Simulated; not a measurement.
Co octafluoroporphyrin (C₂₀H₄CoF₈N₄). The state is a doublet with charge 0. Geometry PBE-D4/def2-SVP, basis def2-SVP.

Cartesian coordinates in Å:
```
F -2.8426 -1.3520 4.4454
C -1.8970 -1.4660 3.5158
C -0.9246 -2.4179 3.3774
F -0.6682 -3.4814 4.1355
C -0.1658 -2.0667 2.1984
C 0.9085 -2.8162 1.7454
C 1.6270 -2.4720 0.6113
N 1.3966 -1.3782 -0.2051
C 2.3607 -1.4602 -1.1948
C 2.5337 -0.5760 -2.2481
C 1.7215 0.5330 -2.4259
N 0.6618 0.9111 -1.6198
C 0.1687 2.0692 -2.1957
C -0.9028 2.8212 -1.7403
C -1.6243 2.4744 -0.6089
N -1.3984 1.3766 0.2033
C -2.3650 1.4564 1.1909
C -2.5405 0.5700 2.2419
C -1.7265 -0.5373 2.4214
N -0.6636 -0.9129 1.6181
C -3.2050 2.6163 0.9955
F -4.2171 2.9427 1.7957
C -2.7437 3.2504 -0.1252
F -3.1853 4.3610 -0.7107
C 0.9274 2.4204 -3.3748
F 0.6752 3.4877 -4.1289
C 1.8941 1.4636 -3.5184
F 2.8378 1.3479 -4.4498
C 3.2032 -2.6179 -0.9971
F 4.2141 -2.9457 -1.7984
C 2.7467 -3.2477 0.1279
F 3.1925 -4.3545 0.7175
H 1.2000 -3.7144 2.3041
H 3.3434 -0.7596 -2.9656
H -1.1899 3.7232 -2.2951
H -3.3514 0.7524 2.9582
Co -0.0011 -0.0010 -0.0011
```

| run | HOMO (eV) | LUMO (eV) |
| --- | --- | --- |
| A | -6.13 | -3.34 |
| B | -5.51 | -3.48 |
| C | -5.05 | -4.29 |
| D | -6.88 | -2.45 |
| E | -6.40 | -3.05 |

Single mean-field runs in def2-SVP are fitted with def2-universal-jkfit. The order of the spin states hangs on the level: the quartet lies 0.38 eV below the doublet at BHLYP-D4/def2-SVP, but 0.13 eV above it at r2SCANh-D4/def2-SVP.

HOMO and LUMO are taken over both spins.

The runs used BHLYP, PBE, PBE0, r2SCAN, r2SCANh. Estimate which is which.

A r2SCANh (10 % exact exchange); B r2SCAN (0 % exact exchange); C PBE (0 % exact exchange); D BHLYP (50 % exact exchange); E PBE0 (25 % exact exchange). Exact exchange lowers occupied and raises empty levels; among semilocal functionals meta-GGAs tend to open the gap a little, and such runs are hard to tell apart. The gap grows from 0.76 eV (PBE) to 4.43 eV (BHLYP).

Cost: 5 timed runs behind this (inputs of 37 atoms) took 11 to 91 s of wall time each (median 18 s), on one NVIDIA H100 GPU, with 2 threads of AMD EPYC 7R13. For example: PBE-D4/def2-SVP single point, 18 s; r2SCANh-D4/def2-SVP single point, 30 s; BHLYP-D4/def2-SVP single point, 91 s. Launch command: `dft run in.yaml --threads 2 --pin off --events-out ev --progress --plain --max-ram 22528MiB --backend cuda --devices 0, --max-vram 18GiB`. The times give a sense of scale, and aren't a controlled comparison. The hosts and some GPUs were shared, so the times are rough. The program was a development build.
